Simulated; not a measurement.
Reactions of `F[SiH](F)S[SiH2]Cl`.

Computed with an electronic-structure code on PBE0-D4/def2-TZVP structures; ΔE is electronic, products minus reactants. CBS: MP2 limit from def2 TZ/QZ plus the TZ coupled-cluster correction, frozen cores. This one scheme is used for every species. Functionals use def2-TZVPP. def2 core potentials past Kr. For Bi, Ge outer-core shells are correlated without core-valence functions, which leaves a few kJ/mol of doubt a bond. Scalar relativity is left out up to krypton. One conformer a species, not always the lowest.

```json
{"reaction": "`F[SiH](F)S[SiH2]Cl` + `O[SiH2]S` → `O[SiH2]S[SiH2]Cl` + `F[SiH](F)S`", "ωB97X-V (eV)": "-0.06", "CCSD(T)/CBS(def2) (eV)": "-0.07"}
{"reaction": "`F[SiH](F)S[SiH2]Cl` + H₂O → `O[SiH2]S[SiH](F)F` + HCl", "ωB97X-V (eV)": "-0.03", "CCSD(T)/CBS(def2) (eV)": "0.00"}
{"reaction": "`F[SiH](F)S[SiH2]Cl` + `[GeH3][NH][GeH3]` → `Cl[SiH2][NH][GeH3]` + `F[SiH](F)[S][GeH3]`", "ωB97X-V (eV)": "-0.61", "CCSD(T)/CBS(def2) (eV)": "-0.61"}
{"reaction": "`F[SiH](F)S[SiH2]Cl` + `BOC` → `BOC[SiH2]Cl` + `F[SiH](F)S`", "ωB97X-V (eV)": "0.79", "CCSD(T)/CBS(def2) (eV)": "0.82"}
{"reaction": "`F[SiH](F)S[SiH2]Cl` + `C[SiH2]O[SiH2]Cl` → `F[SiH](F)O[SiH2]Cl` + `C[SiH2]S[SiH2]Cl`", "ωB97X-V (eV)": "-0.24", "CCSD(T)/CBS(def2) (eV)": "-0.29"}
{"reaction": "`F[SiH](F)S[SiH2]Cl` + `C[O][Bi]([CH3])[F]` → `CO[SiH2]S[SiH](F)F` + `[CH3][Bi]([F])[Cl]`", "ωB97X-V (eV)": "-0.80", "CCSD(T)/CBS(def2) (eV)": "-0.78"}
```

Largest T1 diagnostic: 0.015, for `C[O][Bi]([CH3])[F]`.

Wall-clock times of runs on species here (2 to 13 atoms): PBE0-D4/def2-TZVPP single point (18 runs), 0.2 to 7.5 s each on 2 to 4 threads, plus one NVIDIA H100 GPU for one of the runs; PBE0-D4/def2-TZVP vibrational analysis (13 runs), 0.8 s to 5.6 min each on 2 to 4 threads. They ran on various AMD EPYC, Arm Neoverse and Intel Xeon processors (where recorded). Some hosts and some GPUs were shared, and the program was a development build.
